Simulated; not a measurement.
Which method gave which barrier?

Saddle point of CH10FNSi, closed shell (CH₆Si ([CH3][SiH3]) + NH₃ + HF → SiH₃F ([F][SiH3]) + CH₄ + NH₃; bonds formed: Si1–F9, C2–H8; bonds broken: Si1–C2, H8–F9), PBE0-D4/def2-TZVP structure:

| atom | x (Å) | y (Å) | z (Å) |
| --- | --- | --- | --- |
| Si1 | -0.3602 | -0.1359 | -0.1716 |
| C2 | -0.0726 | -0.4637 | 1.9121 |
| H3 | 0.5096 | -1.3079 | -0.4892 |
| H4 | -1.7185 | -0.7279 | -0.4430 |
| H5 | -0.7370 | 1.2853 | 0.0928 |
| H6 | 0.9754 | 0.9109 | -1.9573 |
| N7 | 0.0557 | 0.4904 | -2.0693 |
| H8 | 0.8997 | 0.1709 | 1.1625 |
| F9 | 1.5870 | 0.6797 | 0.3633 |
| H10 | -0.1743 | 0.3349 | 2.6506 |
| H11 | 0.5673 | -1.2656 | 2.2870 |
| H12 | -1.0736 | -0.9035 | 1.8172 |
| H13 | 0.1252 | -0.2656 | -2.7414 |
| H14 | -0.5838 | 1.1980 | -2.4136 |

Computed with an electronic-structure code (basis: def2-TZVPP, with def2-QZVPP for the basis limit); correlated methods freeze the cores. Extrapolation: Hartree–Fock as exp(−7.88 √X), correlation as X^−2.97. Four methods, as single points on the PBE0-D4 structures, gave these electronic barriers from the start structure: 1.805, 1.989, 2.090, 2.858 eV.

**Question.** The methods were, in alphabetical order, BLYP-D4, CCSD(T), HF, r2SCAN-D4. Which gave which? (A judgement: the text doesn't fix the answer.)

**Answer.** Computed: r2SCAN-D4 1.805; BLYP-D4 1.989; CCSD(T) 2.090; HF 2.858 eV. For comparison, CCSD(T) at an estimated basis limit (MP2 extrapolated from triple and quadruple zeta, plus CCSD(T) − MP2 in triple zeta) gives 2.065 eV.

No T1 diagnostic of these runs exceeds 0.011. The start structure is not quite a true minimum (one mode of 37i cm⁻¹).

Labels in which every atom is bracketed show which atoms are joined, not bond orders.

For scale, one of the runs: CCSD(T)/def2-TZVPP, 275 basis functions, launched by `dft run in.yaml --threads 8 --pin off --events-out ev --progress --plain --max-ram 19148MiB`. Hardware: 8 CPU threads of an AMD EPYC, shared host. Wall time 5.4 min; peak host memory 7.7 GiB.
